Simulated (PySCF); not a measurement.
# Calculated NMR parameters of benzylamine

* Formula: C7H9N
* SMILES: NCc1ccccc1
* InChI: InChI=1S/C7H9N/c8-6-7-4-2-1-3-5-7/h1-5H,6,8H2
* Point group of the computed structure: Cs
* Degrees of unsaturation: 4
* Carbon signals: 5
* Proton signals: 5

Bonds (- single, = double, # triple, : aromatic): N1-C2, C2-C3, C3:C4, C4:C5, C5:C6, C6:C7, C7:C8, C8:C3. N1 carries H9, H10; C2 carries H11, H12; C4 carries H13; C5 carries H14; C6 carries H15; C7 carries H16; C8 carries H17.

PySCF 2.14 calculation with shieldings: GIAO PBE0/pcSseg-1, geometry: GFN2-xTB and spin–spin couplings from B3LYP/pcJ-1 (spin–dipole term only in couplings to heteroatoms); non-relativistic, no solvent model, single conformer, averaged over atoms made equivalent by symmetry, fast rotation or ring inversion.

Shifts are taken against calculated references (same method and geometry level): TMS for 1H, 13C; 15N against NH3.

| carbon | δC, type | δH (multiplicity, J in Hz) | HMBC from (abs. J ≥ 3 Hz) | span of the C tensor (ppm) |
| --- | --- | --- | --- | --- |
| C2 | 54.6, CH2 | 3.82 (s) | H13/H17 | 33 |
| C3 | 153.5, C | – | H14/H16 | 236 |
| C4/C8 | 132.4, CH | 7.48 (m) | H15, H13/H17, H11/H12 | 217 |
| C5/C7 | 135.0, CH | 7.65 (m) | H14/H16 | 236 |
| C6 | 131.8, CH | 7.53 (m) | H13/H17 | 234 |

Other nuclei:
```
 atoms  nucleus                    environment  δ (ppm)  σ (ppm)
H9/H10       1H  hydrogen on an amine nitrogen     0.69    31.03
    N1      15N                 amine nitrogen     62.7    205.0
```

Selected couplings (Hz, signed; the shortest-range and largest first, 30 at most; isotopes 13C, 1H, 15N): 1J(C6,H15) 164.0, 1J(C5,H14) 162.6, 1J(C4,H13) 160.8, 1J(C2,H11) 142.0, 1J(C3,C4) 62.6, 1J(C4,C5) 62.4, 1J(C5,C6) 62.3, 1J(C2,C3) 43.4, 1J(N1,C2) -3.1, 2J(C2,C4) 3.7, 2J(N1,H11) -2.8, 2J(C3,C5) -1.1, 2J(C4,C6) -1.0, 3J(H13,H14) 8.6, 3J(H14,H15) 8.5, 3J(C3,C6) 8.0, 3J(C4,C7) 7.9, 3J(C2,C5) 3.7.

1. Carbon types of the structure: 1 × C, 5 × CH, 1 × CH2, leaving 2 H on heteroatoms.
2. δC 153.5: substituted aromatic carbon.
3. δC 135.0, 132.4, 131.8: aromatic CH; the aromatic region.
4. δH 7.65, 7.53, 7.48: hydrogen on an aromatic CH; aromatic region.
5. δH 3.82: hydrogen on an sp3 CH2 bonded to N, on an aromatic ring; its carbon carries N, an electronegative neighbour.
6. δH 0.69: hydrogen on an amine nitrogen; labile proton, position sensitive to the medium.

OH/NH shifts are gas-phase values; hydrogen bonding in solution moves them, usually downfield. Multiplet labels drop couplings under 1 Hz and merge nearly equal ones. Couplings among chemically equivalent protons are left out too, so labels in AA′BB′ or AA′XX′ sets are apparent multiplicities. Unscaled 3J(H,H) at this level run about 10 % above measured values. Shifts are as computed. Against solution values, carbons near 30 ppm lie about +3 ppm off and those near 130 ppm about +5 ppm. Of 1211 compounds with measured shifts, 218 miss one by over three times the rms of a fit or turn the order of signals round; such compounds aren't used in these exercises. Couplings to exchangeable protons are dropped. Experimental scales use liquid or dissolved standards, which lie at an offset from isolated NH3 (liquid NH3: subtract about 20 ppm).

Wall times with 17 atoms in the input: PBE0/pcSseg-1 NMR shielding, 26 s; B3LYP/pcJ-1 indirect spin-spin coupling, 78 s. They ran on one thread (processor not recorded). Each time covers all that its run computed.
